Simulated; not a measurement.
Born–Oppenheimer molecular dynamics of Cl2FGeH (5 atoms, charge 0, multiplicity 1). It starts from a relaxed structure.

All numbers below come from RKS BHLYP/def2-SVP.

| Quantity | Value |
| --- | --- |
| ensemble | NVT, Nosé–Hoover chain |
| time step | 0.5 fs |
| steps asked | 150 |
| set temperature | 300 K |
| thermostat | time constant 300 fs, chain length 5 |
| seed | 284859 |

First frame:

```xyz
5
Properties=species:S:1:pos:R:3
Ge -0.005 0.009 -0.059
F 0.018 -0.030 1.654
Cl 2.022 -0.023 -0.699
H -0.727 1.260 -0.511
Cl -0.990 -1.762 -0.700
```

**Question.** What does the run give?

**Answer.** The run went to its last step.

* steps done: 150
* time covered: 75 fs
* mean temperature over the second half: 121 K
* spread of the potential energy over the second half: 4.1 meV per atom
* mean potential energy of the second half above the start: 14.1 meV per atom

The conserved energy stayed within 0.025 meV per atom of its start (net change 0.018 meV per atom), so the integration is sound. The mean temperature of the second half is 60 % below the set value. A run of 0.075 ps of so small a system gives no equilibrium averages.

**Question.** What happens to the structure?

**Answer.** The same pairs are bonded in the first frame and the last. Pairs count as bonded within 1.25 times the sum of covalent radii (0.12 Å more for H–H). The details hang on the random start.

**Question.** How do temperature and energy run in time?

**Answer.** 
```csv
time (fs),T (K),potential energy less start (eV),conserved less start (meV/atom)
0,300,0.000,0.00
6,205,0.037,0.01
12,114,0.072,0.02
18,174,0.049,0.01
24,187,0.044,0.01
30,120,0.070,0.01
36,121,0.070,0.01
42,173,0.050,0.01
48,114,0.073,0.01
54,15,0.111,0.02
60,88,0.083,0.01
66,186,0.045,0.00
72,150,0.059,0.01
```

Run time: 10 min on 1 thread of Arm Neoverse V1, on a shared host, peak memory 0.18 GiB.
